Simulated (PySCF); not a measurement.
Intended: C₂H₃O₂ (SMILES CO[C-]=O), charge -1, singlet, at a GFN2-xTB geometry (in this run its highest filled SCF level lies above zero, so its values depend strongly on the basis, on diffuse functions most of all), PySCF with PBE0/6-31G, TDA.

Input for PySCF:
```python
from pyscf import gto, scf, dft, tdscf

mol = gto.M(
    atom='''
C    -1.15412904   -0.13368505   -0.00475851
O    -0.72670803   -1.11946687    0.60148897
O     0.00963198    0.80173294   -0.46742437
C     1.28691312    0.41218812   -0.14832584
H     1.79443639    1.15884469    0.49102832
H     1.24026991   -0.54555805    0.40753573
H     1.90519756    0.25756633   -1.05257476
''',
    basis='6-31g',
    charge=-1,
    verbose=3,
)

mf = dft.RKS(mol)
mf.xc = 'pbe0'
mf.kernel()
td = mf.TDA()
td.nstates = 5
td.max_cycle = 1
td.kernel()
td.analyze()
```

Output, abridged:

```
converged SCF energy = -228.081042660305
TD-SCF states [0, 1, 2, 3, 4] not converged.
Excitation energies (eV)
[4.90464994 6.2812405  7.51389926 7.66662543 8.624207  ]

** Singlet excitation energies and oscillator strengths **
Excited State   1:      4.90465 eV    252.79 nm  f=0.0431
Excited State   2:      6.28124 eV    197.39 nm  f=0.0118
Excited State   3:      7.51390 eV    165.01 nm  f=0.0076
Excited State   4:      7.66663 eV    161.72 nm  f=0.0443
Excited State   5:      8.62421 eV    143.76 nm  f=0.4002
```

**Question.** What went wrong, and how is it mended?

**Answer.** td.max_cycle is too small. The run doesn't converge: `TD-SCF states [0, 1, 2, 3, 4] not converged.`. Mend: leave the default.
```diff
 td.nstates = 5
-td.max_cycle = 1
 td.kernel()
```
In the mended run the five excitations converge to 4.749, 6.262, 7.183, 7.418 and 7.616 eV. The ground-state SCF energy, -228.08104 Eh, is the same in both runs.
